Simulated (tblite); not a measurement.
Compound: C5H8N2Si.
SMILES with atom numbers: `[CH2:1]=[N:2][SiH2:3][n:4]1[cH:5][cH:6][cH:7][cH:8]1` (hydrogens: H9, H10 on C1; H11, H12 on Si3; H13 on C5; H14 on C6; H15 on C7; H16 on C8)

Computed geometry: GFN2-xTB, gas phase.

Task: Give the optimised bond lengths and angles.

Result: 
```csv
bond,length (Å)
C1=N2,1.246
N2–Si3,1.720
Si3–N4,1.746
"N4–C5, N4–C8",1.368
"C5–C6, C7–C8",1.361
C6–C7,1.416
C1–H9,1.094
C1–H10,1.088
"Si3–H11, Si3–H12",1.463
"C5–H13, C8–H16",1.072
"C6–H14, C7–H15",1.073
```

Bonds in one row agree within 0.01 Å and their mean is given. A selection of angles:
```csv
angle,degrees
N2–C1–H9,124.9
N2–C1–H10,119.3
H9–C1–H10,115.8
C1–N2–Si3,136.3
N2–Si3–N4,103.2
N2–Si3–H11,103.7
N2–Si3–H12,120.1
N4–Si3–H11,110.7
N4–Si3–H12,105.6
H11–Si3–H12,113.1
Si3–N4–C5,125.5
Si3–N4–C8,127.1
C5–N4–C8,107.3
N4–C5–C6,109.5
N4–C5–H13,120.1
C6–C5–H13,130.3
C5–C6–C7,106.9
C5–C6–H14,126.7
C7–C6–H14,126.4
```

Torsions: C1–N2–Si3–N4 128° (anticlinal); N2–Si3–N4–C5 47° (synclinal). The mirror-image conformer, all signs reversed, is as good.

Si3 (SiH2 silicon) is distorted tetrahedral (angles from 103.2° to 120.1°). The 5-membered ring N4–C5–C6–C7–C8 has internal angles of 106.8° to 109.5°; it is planar, 0.00 Å rms from its mean plane, widest ring torsion 0°. N4 (pyrrole-type nitrogen) is planar (angles 127.1°, 125.5° and 107.3°, sum 359.9°, 0.03 Å off the plane of its three neighbours). The N–Si distances run from 1.720 Å (N2–Si3, drawn single) to 1.746 Å (Si3–N4, drawn single), a spread of 0.026 Å. The 3 C–N bonds span 1.246 Å (C1=N2, drawn double) to 1.368 Å (N4–C5, aromatic), a spread of 0.122 Å. The C–C distances run from 1.361 Å (C5–C6, aromatic) to 1.416 Å (C6–C7, aromatic), a spread of 0.055 Å.

Point group: C1 (no symmetry element, even within 0.4 Å). Its lowest GFN2-xTB frequency is 8i cm⁻¹, too small to tell a flat minimum from a shallow saddle. The numbers are those of one conformer. 2 starts were optimised and ended at 0.00 and 0.56 kcal/mol (GFN2-xTB); the lowest of these is shown.

Wall time of the runs with 16 atoms in the input: GFN2-xTB harmonic vibrations run, 0.54 s; GFN2-xTB geometry optimisation, 0.76 s. They ran on one thread of Arm Neoverse V1. This isn't a like-for-like benchmark. The hosts were shared, so the times are rough.
